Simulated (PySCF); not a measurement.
## Electric field gradients and quadrupole coupling constants

ZnCl2(THF)2, C8H16Cl2O2Zn (singlet state).
Structure used (PBE0-D3(BJ)/def2-SVP), in Å, numbered top down from 1:
```xyz
29
C8H16Cl2O2Zn angstrom
Zn     0.4143   -0.0984    0.2928
Cl    -0.0979   -0.7457    2.3391
Cl     2.3376    0.2157   -0.7388
O     -0.5947    1.7191    0.0580
C      0.2277    2.8296   -0.3250
C      0.7568    3.3892    0.9938
C     -0.2755    2.9153    2.0404
C     -1.3152    2.1657    1.2137
H     -0.4097    3.5549   -0.8589
H      1.0044    2.4456   -0.9984
H      1.7513    2.9705    1.2045
H      0.8544    4.4832    0.9547
H      0.1846    2.2176    2.7547
H     -0.7241    3.7415    2.6091
H     -1.7261    1.2797    1.7136
H     -2.1335    2.8221    0.8713
O     -0.6219   -1.4371   -0.9401
C     -1.0811   -2.6264   -0.2854
C      0.1337   -3.5431   -0.3090
C      0.8769   -3.1290   -1.5966
C      0.1127   -1.8949   -2.0839
H     -1.9271   -3.0325   -0.8668
H     -1.4152   -2.3439    0.7209
H      0.7479   -3.3386    0.5808
H     -0.1448   -4.6057   -0.2888
H      1.9212   -2.8632   -1.3814
H      0.8765   -3.9220   -2.3576
H      0.7610   -1.0717   -2.4090
H     -0.6137   -2.1399   -2.8768
```

Field gradients from the PBE0/pcSseg-1 (pcSseg-2 on Zn) density (PySCF, non-relativistic), principal values in atomic units, ordered |Vxx| ≤ |Vyy| ≤ |Vzz|:

```json
{"atom": "Zn1", "Vxx": "0.4183", "Vyy": "0.4290", "Vzz": "-0.8473"}
{"atom": "Cl2", "Vxx": "-0.6734", "Vyy": "-0.7457", "Vzz": "1.4191"}
{"atom": "Cl3", "Vxx": "-0.6692", "Vyy": "-0.7480", "Vzz": "1.4171"}
{"atom": "O4", "Vxx": "0.2470", "Vyy": "1.6285", "Vzz": "-1.8754"}
{"atom": "O17", "Vxx": "0.2432", "Vyy": "1.6296", "Vzz": "-1.8728"}
```

Question: Find the asymmetry η = (Vxx − Vyy)/Vzz and the couplings χ = eQV/h (234.96 MHz × Q in barn × V in au), with Q(67Zn) = 0.15 b, Q(35Cl) = −0.0817 b, Q(17O) = −0.0256 b.

Answer: 
```csv
atom,environment,nucleus,η,χzz (MHz),χxx (MHz),χyy (MHz)
Zn1,zinc bonded to 2 Cl and 2 O,67Zn,0.01,-29.86,14.74,15.12
Cl2,chlorine bonded to Zn,35Cl,0.05,-27.24,12.93,14.31
Cl3,chlorine bonded to Zn,35Cl,0.06,-27.20,12.85,14.36
O4,oxygen bonded to 2 C and Zn,17O,0.74,11.28,-1.49,-9.80
O17,oxygen bonded to 2 C and Zn,17O,0.74,11.27,-1.46,-9.80
```

The gradient is axial or nearly so (η below 0.05) at Zn1. The tensor is traceless: Vxx + Vyy + Vzz = 0.

Question: What is Vzz at O17 in SI units (1 au = 9.71736 × 10²¹ V/m²)?

Answer: -1.8728 au = -18.199 × 10²¹ V/m².

Question: And the gradient at the other heavy atoms, for which no coupling is worked out here?

Answer: 
```tsv
atom	environment	Vzz (au)	η
C5	carbon bonded to C, O and 2 H	0.489	0.22
C6	carbon bonded to 2 C and 2 H	0.096	0.91
C7	carbon bonded to 2 C and 2 H	0.105	0.98
C8	carbon bonded to C, O and 2 H	0.483	0.18
C18	carbon bonded to C, O and 2 H	0.486	0.20
C19	carbon bonded to 2 C and 2 H	0.095	0.91
C20	carbon bonded to 2 C and 2 H	0.103	0.96
C21	carbon bonded to C, O and 2 H	0.486	0.21
```

Were the hydrogens deuterons (Q(2H) = 0.00286 b), χzz would run from 184 kHz (H10 and H23) to 197 kHz (H25, H14, H12 and H27).

Geometry: PBE0-D3(BJ)/def2-SVP; no solvent, vibrations or thermal averaging. The basis is small and wasn't made for field gradients, so the couplings can be 20 % off. Field gradients at transition-metal nuclei can change strongly with the functional.

Run time: the PBE0/pcSseg-1 Zn:pcSseg-2 NMR shielding run behind this (29 atoms in its input) needed 91 s on 2 threads of Intel Xeon 6975P-C, with a peak memory of 3 GiB. The host was shared, so the time is rough.
